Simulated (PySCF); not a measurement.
All of these have the formula C6H9NO. Level of theory: PySCF, TDDFT PBE0/def2-SVPD, vertical, gas phase, core orbitals frozen in the response. Geometries: GFN2-xTB; one conformer of each isolated species. Triplets are in the Tamm–Dancoff approximation.

A. `C1(=N\C=O)/[C@H](CC1)C`
B. `CC(C)C(=O)CC#N`
C. `C=CC/C=C/C(N)=O`
D. `CC(=O)N[C@H]1C=CC1`

Lowest singlet levels (six at most, fewer where fewer were computed) with oscillator strengths:

1. 4.41 eV (f 0.001); 6.93 eV (f 0.004); 7.09 eV (f 0.001); 7.22 eV (f 0.017); 7.42 eV (f 0.011); 7.51 eV (f 0.036); T1 3.81 eV
2. 4.67 eV (f 0.000); 5.73 eV (f 0.084); 5.92 eV (f 0.037); 6.24 eV (f 0.482); 6.87 eV (f 0.007); 6.95 eV (f 0.066); T1 3.87 eV
3. 4.54 eV (f 0.003); 5.20 eV (f 0.007); 5.60 eV (f 0.007); 6.75 eV (f 0.115); 6.91 eV (f 0.085); 7.07 eV (f 0.034); T1 4.08 eV
4. 5.76 eV (f 0.004); 5.95 eV (f 0.027); 6.39 eV (f 0.018); 6.62 eV (f 0.026); 6.87 eV (f 0.082); 6.99 eV (f 0.169); T1 4.30 eV

Task: Match each spectrum to its molecule.

Result: 1 = B, 2 = C, 3 = A, 4 = D.
- A: S1 at 4.54 eV, HOMO→LUMO (91%); Löwdin shares by element: HOMO oxygen 42%, nitrogen 23%, carbon 17% or more (atoms not listed hold the other 18%); LUMO carbon 46% or more, nitrogen 26% (atoms not listed hold the other 28%); HOMO -7.23 and LUMO -0.99 eV.
- B: S1 at 4.41 eV, HOMO→LUMO (97%); S1 has the pattern of n→π* at C=O; HOMO -7.91 and LUMO -1.28 eV.
- C: S1 at 4.67 eV, HOMO→LUMO (93%); Löwdin shares by element: HOMO oxygen 66%, carbon 18% or more, nitrogen 6%; LUMO carbon 60% or more, oxygen 9% (atoms not listed hold the other 31%); HOMO -7.38 and LUMO -1.02 eV.
- D: S1 at 5.76 eV, HOMO-1→LUMO+2 (31%), HOMO-1→LUMO+1 (18%), HOMO→LUMO+2 (18%); Löwdin shares by element: HOMO oxygen 29%, nitrogen 22%, carbon 22% or more (atoms not listed hold the other 26%); LUMO carbon 62% or more, hydrogen 11% or more (atoms not listed hold the other 27%); HOMO -7.14 and LUMO -0.06 eV.
A and B have S1 within 0.14 eV of each other; their strongest listed levels stand at 6.75 eV (f 0.115) and 7.51 eV (f 0.036).
A and C have S1 within 0.13 eV of each other; their strongest listed levels stand at 6.75 eV (f 0.115) and 6.24 eV (f 0.482).

Run times: 4 timed runs behind this (TDDFT PBE0/def2-SVPD; inputs of 17 atoms) took 25 to 45 s of wall time each, on one thread of various AMD EPYC and Arm Neoverse processors. The hosts were shared, so the times are rough.
